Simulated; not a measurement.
Consider the substitution at a C–C bond: `C=C[CH2][GeH2][F]` + `CCN` → `C=CNCC` + `[CH3][GeH2][F]`.

Isolated molecules relaxed with PBE0-D4/def2-TZVP; ΔE leaves out vibrations. CCSD(T)/CBS adds triple-zeta CCSD(T) − MP2 to the extrapolated MP2 energy (def2 sets, frozen cores). Functionals use def2-TZVPP. B3LYP here is the variant with VWN-RPA as its local correlation; programs differ in this. For Ge outer-core shells are correlated without core-valence functions, which leaves a few kJ/mol of doubt a bond. Scalar relativity is left out up to krypton. Each species was taken in one conformer, which may not be the lowest.

Q: Is it downhill or uphill in electronic energy at CCSD(T)/CBS, and by how much? (Best estimate.)

A: the program gave: Nearly level: ΔE = -0.4 kcal/mol.

Q: What do these levels give: r2SCAN-D4, PBE0-D4, B3LYP-D4, PBE, r2SCAN, HF/def2-TZVPP, CCSD/def2-TZVPP, HF/def2-QZVPP, MP2/def2-QZVPP, SCS-MP2/def2-QZVPP, MP2/CBS(def2), CCSD/CBS(def2)? (Best estimate.)

A: the program gave: r2SCAN-D4 -3.5, PBE0-D4 -2.8, B3LYP-D4 -2.8, PBE -3.4, r2SCAN -3.5, HF/def2-TZVPP -1.5, CCSD/def2-TZVPP -0.5, HF/def2-QZVPP -1.6, MP2/def2-QZVPP -0.8, SCS-MP2/def2-QZVPP -0.6, MP2/CBS(def2) -0.7, CCSD/CBS(def2) -0.2 kcal/mol.

Largest T1 diagnostic among the species: 0.011.

Wall times of runs on species here (8 to 14 atoms): PBE0-D4/def2-TZVPP single point (4 runs), 1.2 to 4 s each on 2 to 4 threads, plus one NVIDIA H100 GPU for one of the runs; PBE0-D4/def2-TZVP vibrational analysis (3 runs), 47 s to 3.7 min each on 2 to 4 threads. They ran on AMD EPYC 7R13 or Arm Neoverse V1 (where recorded). Some hosts and some GPUs were shared, so the times are rough. The program was a development build.
